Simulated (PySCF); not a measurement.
# Exercise with solution: oscillator strength and radiative lifetime

Ge(H)(Me) (CH4Ge), SMILES [CH3][GeH] (connectivity only; charge and spin as stated), neutral, multiplicity 1.

The structure is a stationary point at ωB97X-D3(BJ)/def2-TZVP.

TDA-PBE0/def2-TZVPD (PySCF) puts the first singlet state with f over 0.02 at 2.59 eV (vertical), with the transition dipole (0.000, 0.000, -0.611) in atomic units.

Problem. Find the oscillator strength, the wavelength and the radiative lifetime that this transition would have in vacuum if emission retraced absorption.

Solution. 
|μ|² = 0.3733 au, so |μ| = 1.55 D. ΔE = 2.59/27.211 = 0.0952 hartree. f = (2/3) ΔE |μ|² = 0.024 (the program prints 0.024).
λ = 1239.84/2.59 = 479 nm; ν = 20890 cm⁻¹.
Einstein's coefficient A = 0.6670 ν² f s⁻¹ (ν in cm⁻¹) = 6900000 s⁻¹, so τ = 1/A = 150 ns. This state is S1. The figure is the radiative limit of this one transition; relaxation, internal conversion, crossing to triplets and a medium change what is measured.
